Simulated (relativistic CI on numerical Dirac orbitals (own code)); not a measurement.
## Lv66+: computed level list

Method of calculation: Dirac-Coulomb-Breit CI, separate exchange-only KLI orbitals for each configuration, model QED (radiative potential, 1s self-energy scaled to tabulated hydrogen-like ionisation energies up to Z = 110 and extrapolated), unscaled Slater integrals (own radial code, finite nucleus).

Configurations in the expansion (outside the closed core [Ar] 3d10): 4s2.4p6.4d10.4f4, 4s2.4p6.4d10.4f3.5s, 4s2.4p5.4d10.4f5, 4s2.4p6.4d10.4f2.5s2, 4s.4p6.4d10.4f5, 4s2.4p6.4d10.4f2.5s.5p, 4s2.4p6.4d9.4f3.5s2, 4s2.4p6.4d10.4f3.5d, 4s2.4p6.4d10.4f2.5p2, 4s2.4p6.4d10.4f3.6s. Levels of other configurations are missing.

The lowest level is 4s2.4p6.4d10.4f4 3H_4, with 41 % of that term; Hund's rules for 4s2.4p6.4d10.4f4 give 5I with J = 4, of which the calculation keeps J, while another term leads.

```
No.     Configuration  Term  J  E (cm⁻¹)   %  Landé g
  1  4s2.4p6.4d10.4f4    3H  4         0  41    0.801
  2  4s2.4p6.4d10.4f4    3F  2     65687  40    0.846
  3  4s2.4p6.4d10.4f4    3P  0    215088  61         
  4  4s2.4p6.4d10.4f4    5I  5    383953  62    0.949
  5  4s2.4p6.4d10.4f4    5I  4    419199  38    0.936
  6  4s2.4p6.4d10.4f4    5F  1    438202  55    0.288
  7  4s2.4p6.4d10.4f4    3K  6    443775  44    0.956
  8  4s2.4p6.4d10.4f4    3L  7    448956  39    0.969
  9  4s2.4p6.4d10.4f4    3M  8    452526  36    0.980
 10  4s2.4p6.4d10.4f4    3G  3    455069  48    0.926
 11  4s2.4p6.4d10.4f4    5G  2    460438  37    0.786
 12  4s2.4p6.4d10.4f4    3F  3    470562  35    1.074
 13  4s2.4p6.4d10.4f4    3P  2    487595  30    1.253
 14  4s2.4p6.4d10.4f4    3I  5    510588  25    1.029
 15  4s2.4p6.4d10.4f4    3F  4    551164  30    1.088
 16  4s2.4p6.4d10.4f4    5D  1    586252  55    1.489
 17  4s2.4p6.4d10.4f4    3H  6    616997  28    1.024
 18  4s2.4p6.4d10.4f4    3G  4    621166  25    1.046
 19  4s2.4p6.4d10.4f4    3F  3    660031  29    1.104
 20  4s2.4p6.4d10.4f4    3H  5    660591  28    1.058
 21  4s2.4p6.4d10.4f4    5D  2    663304  26    1.202
 22  4s2.4p6.4d10.4f4    5I  6    800855  65    1.024
 23  4s2.4p6.4d10.4f4    5I  7    835935  43    1.039
 24  4s2.4p6.4d10.4f4    3M  8    848215  39    1.046
 25  4s2.4p6.4d10.4f4    5I  5    859328  23    1.079
 26  4s2.4p6.4d10.4f4    3H  4    859651  24    0.990
 27  4s2.4p6.4d10.4f4    5F  2    870952  61    0.980
 28  4s2.4p6.4d10.4f4    3G  3    875998  42    0.962
 29  4s2.4p6.4d10.4f4    3M  9    887221  74    1.025
 30  4s2.4p6.4d10.4f4    3P  1    888906  62    0.997
```

Energies count from the lowest computed level.

The mean weight of the leading LS term, summed over parents, in these 30 levels is 41 %, and that of the leading jj configuration (from the same eigenvectors) 98 %, so jj coupling describes them better and the LS labels are nominal.

At this charge energies of transitions that change n are usually good to better than 1 %, and those within a shell (Δn = 0) to a few per cent.

LS names give the leading component of a level, which can be under half, so a name can repeat, a term be missing and a line seem to break the LS rules.

The calculation behind this took 2.1 s on one thread (processor not recorded).
